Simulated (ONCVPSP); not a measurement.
**Building the ONCV potential for Tm (PBE, scalar-relativistic).**

```json
{
  "Element": "thulium (Tm)",
  "Generator": "ONCVPSP 4.0.1",
  "Type": "optimised norm-conserving Vanderbilt (ONCV)",
  "Functional": "PBE",
  "Relativity": "scalar-relativistic",
  "Frozen core": "[Kr] 4d10",
  "Valence charge": "23",
  "Reference configuration": "4f13 5s2 5p6 6s2",
  "Partial waves": "5s+6s: rc 2.20 bohr, ncon 4, nbas 7, qcut 7.2 1/bohr, 2 projectors; 5p: rc 1.85 bohr, ncon 4, nbas 8, qcut 8.6 1/bohr, 2 projectors, debl 2.7 Ha; d scattering state at 0.45 Ha: rc 1.95 bohr, ncon 4, nbas 7, qcut 4.1 1/bohr, 2 projectors, debl 3.5 Ha; 4f: rc 0.80 bohr, ncon 5, nbas 10, qcut 19.4 1/bohr, 2 projectors, debl 2.9 Ha",
  "Local potential": "polynomial inside 0.65 bohr (lpopt 5, dvloc0 10 Ha)",
  "Core correction": "Teter function, fcfact 3, rcfact 1"
}
```

In the d channel the program set the typed energies aside and used 0.050, 3.550 Ha.

All-electron outer shells of the reference configuration (PBE, scalar-relativistic, ld1.x):

| shell | level (eV) | outermost node (bohr) | outermost maximum (bohr) |
| --- | --- | --- | --- |
| 5s | -53.37 | 0.59 | 1.10 |
| 5p | -26.90 | 0.63 | 1.26 |
| 6s | -3.87 | 1.49 | 3.33 |
| 4f | -3.09 | – | 0.50 |

Results:

- Cutoffs needed: 186 Ha and 985 Ha (the cutoffs (Ha) at which the residual kinetic energy of the hardest occupied pseudo-wave falls to 1 and 0.1 mHa per electron)
- Ghost test: ghosts flagged at negative energy: s at -514.9 eV, p at -96.3 eV; GHOST(+) flagged for d at 209.6 eV; a true bound ghost makes a file unfit for plane-wave use
- Configuration tests: tests left out (the all-electron energies of this program are off by 10 to 40 meV for near-neutral 4f atoms)
- rms error of d²Exc/dni dnj: 5.37 mHa without and 4.24 mHa with the model core

Generation and tests took about 7 s on one core of a shared server CPU.
